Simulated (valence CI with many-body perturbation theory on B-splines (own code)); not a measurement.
Values are calculated unless marked as measured or tabulated.
**Sensitivity of CI+MBPT for Cm LXXXIV**

Method: valence CI with perturbative core correlation (CI+MBPT): three valence electrons over a frozen Dirac-Fock core [Ne], radial functions for each j: 6 s, 6 p, 5 d, 3 f, 1 g, with the one-electron correlation potential Σ1, the two-electron term Σ2, the three-electron term Σ3, Breit, model QED; selected CI, second order for the rest, scaled by the run's own slope (own B-spline code, finite nucleus).

The last digits are not significant, and no measured levels were compared; by estimate large intervals hold to a few tenths of a per cent, small ones and those within an open d or f shell to about a per cent.

The reference run has the lowest level (3s^2 3p1/2) J=1/2 and an ionisation energy of 12946.4 eV. Its largest variational space holds 2880 state functions.

Levels are named by their leading jj configuration (3d3/2^4 stands for four electrons in 3d with j = 3/2), which in mixed levels can hold well under half, so a name can repeat and another be missing. Letters in brackets count levels of one name in rising energy.

Changed runs:
A. scale of Σ1 1 → 0.9
B. Breit term on → off; QED terms on → off
C. screening of Σ1 on → off
D. start configuration 3s2 3p1 → 3s2 3p2 (bad on purpose)

Excitation energies of the reference run in cm⁻¹, and shifts in cm⁻¹:

| Level | Reference | A | B | C |
| --- | --- | --- | --- | --- |
| (3s 3p1/2^2) J=1/2 | 2111920 | +302 | +374 | -18 |
| (3s^2 3p3/2) J=3/2 | 10579500 | -333 | +114595 | +23 |
| (3s 3p1/2 3p3/2) J=3/2 [a] | 12323600 | -33 | +118012 | +5.5 |
| (3s 3p1/2 3p3/2) J=5/2 | 12537500 | -34 | +133301 | +5.4 |
| (3s 3p1/2 3p3/2) J=3/2 [b] | 12716700 | -39 | +131133 | +13 |
| (3s 3p1/2 3p3/2) J=1/2 | 12879700 | -34 | +117306 | +5.2 |
| (3s^2 3d3/2) J=3/2 | 13273600 | -51 | +142302 | +21 |
| (3s 3p1/2 3d3/2) J=3/2 [a] | 14663200 | +246 | +146965 | +8.8 |
| (3p1/2^2 3p3/2) J=3/2 | 14878300 | +255 | +134721 | -3.7 |
| (3s 3p1/2 3d3/2) J=5/2 | 14898300 | +244 | +165639 | +11 |
| (3s 3p1/2 3d3/2) J=1/2 | 15220400 | +243 | +146572 | +11 |
| (3s^2 3d5/2) J=5/2 | 15305000 | -303 | +190318 | +56 |
| Ionisation energy (eV) | 12946.4 | -0.14 | +29.4 | +0.0095 |

Run D: It gave no result: the electrons of core and valence do not add up to the charge. The program said: "core and valence hold 14 electrons, the ion has 13".

Timing: 4 of the runs behind this took 7.4 to 8.2 s of wall time each, on one thread of Arm Neoverse V1. The hosts were shared with other jobs, which can slow a run.
